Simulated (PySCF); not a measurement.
# Broadened absorption spectrum of OsCp(CO)2(PH2)

OsCp(CO)2(PH2), C7H7O2OsP (singlet state).
Geometry (PBE0-D3(BJ)/def2-SVP, Å), atoms numbered from 1 in this order:
```
atom  x, y, z in Å
Os1    0.1227    0.1499   -0.4370
C2     0.7185   -0.6049    1.6494
C3    -0.6772   -0.8253    1.4973
C4    -1.3212    0.4324    1.3253
C5    -0.3065    1.4462    1.3809
C6     0.9486    0.8113    1.5831
H7     1.4734   -1.3719    1.8127
H8    -1.1699   -1.7964    1.4716
H9    -2.3902    0.5929    1.2016
H10   -0.4716    2.5195    1.3001
H11    1.9100    1.3105    1.6898
C12    1.6728   -0.1635   -1.4365
O13    2.6422   -0.3661   -2.0209
C14   -0.4998    1.2915   -1.7850
O15   -0.8951    2.0150   -2.5865
P16   -0.9391   -1.7094   -1.6251
H17   -1.0664   -1.2033   -2.9576
H18    0.1924   -2.5117   -1.9855
```

Computed with PySCF 2.14.0, density-fitted response routines, TDDFT CAM-B3LYP/def2-SVPD, vertical, gas phase, core orbitals frozen in the response, def2 core potentials past Kr. Spin–orbit coupling is left out.

Computed states:

| state | E (eV) | f |
| --- | --- | --- |
| S1 | 4.46 | 0.034 |
| S2 | 4.53 | 0.0038 |
| S3 | 4.62 | 0.0052 |
| S4 | 4.90 | 0.0073 |
| S5 | 5.05 | 0.0077 |
| S6 | 5.24 | 0.097 |
| S7 | 5.34 | 0.032 |
| S8 | 5.51 | 0.0024 |
| S9 | 5.57 | 0.0082 |
| S10 | 5.62 | 0.019 |

Broadening: Gaussians 0.5 eV wide at half height, area fixed by f = 4.319×10⁻⁹ ∫ε dν̃. The width is an assumption, not a result. The curve ends short of the highest state used, and states not computed would add to its high-energy end.

**Question.** What does the envelope look like, and where are its maxima?

**Answer.** 
```tsv
E (eV)	ε (L mol⁻¹ cm⁻¹)
3.71	4
3.76	8
3.80	15
3.85	31
3.89	53
3.94	98
3.98	153
4.03	256
4.07	371
4.12	563
4.16	755
4.21	1038
4.25	1289
4.30	1610
4.34	1853
4.39	2110
4.43	2258
4.48	2356
4.52	2363
4.57	2294
4.61	2199
4.66	2068
4.70	1986
4.75	1959
4.79	2028
4.84	2261
4.88	2579
4.93	3145
4.97	3720
5.02	4551
```

Maxima: 275 nm (4.50 eV), ε about 2400, made up of S1 (77%) and S3 (10%) (ε in L mol⁻¹ cm⁻¹; maxima over ε = 5, shares over 10%). At its high-energy end, 5.02 eV, the curve is still rising (ε about 4600, from S6 and S7).

**Question.** Coming from long wavelengths, where does ε first pass 100 L mol⁻¹ cm⁻¹?

**Answer.** At about 315 nm (3.94 eV), 0.52 eV below S1.

**Question.** On this curve, what absorbance would a 10⁻⁵ mol/L sample give at 266 nm over a 1 cm path?

**Answer.** 266 nm is 4.661 eV, where ε is about 2100 L mol⁻¹ cm⁻¹, so A = ε c l ≈ 0.021 (Beer–Lambert, with the gas-phase spectrum and the assumed width).

**Question.** What would ε be at 4.50 eV, the highest of these maxima, with half the width (0.25 eV)?

**Answer.** About 4180 L mol⁻¹ cm⁻¹ against 2370, a factor of about 1.8; a lone state at its own centre would give exactly 2.

The run took 6.1 min (with the writing of density and orbital grids) on Intel Xeon at 2.50 GHz, one thread, shared host, and the process peaked at 1.9 GiB of memory.
